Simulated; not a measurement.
`O[C]1([GaH2])C=N1`, charge 0, multiplicity 1.

(1) Give a relaxed structure at PBE0-D4/def2-TZVP (the Gaussian-basis code of the program). (An estimate is asked.)

## Answers

(1) The program gave:
```xyz
9

O     0.0866    0.4333    1.6015
C     0.1407    0.1516    0.2399
Ga   -0.9916   -1.3633   -0.3122
C     0.6806    1.1491   -0.6546
N     1.5369    0.2684   -0.4067
H     0.7309    1.1192    1.8131
H    -1.8106   -2.1837    0.7362
H    -1.0042   -1.6786   -1.8481
H     0.6307    2.1041   -1.1690
```
This is one stationary point; other conformers may exist.

Wall time of a run on this molecule: PBE0-D4/def2-TZVP relaxation, 2.2 min. It ran on 4 threads of Arm Neoverse V1. Shared host; development build.
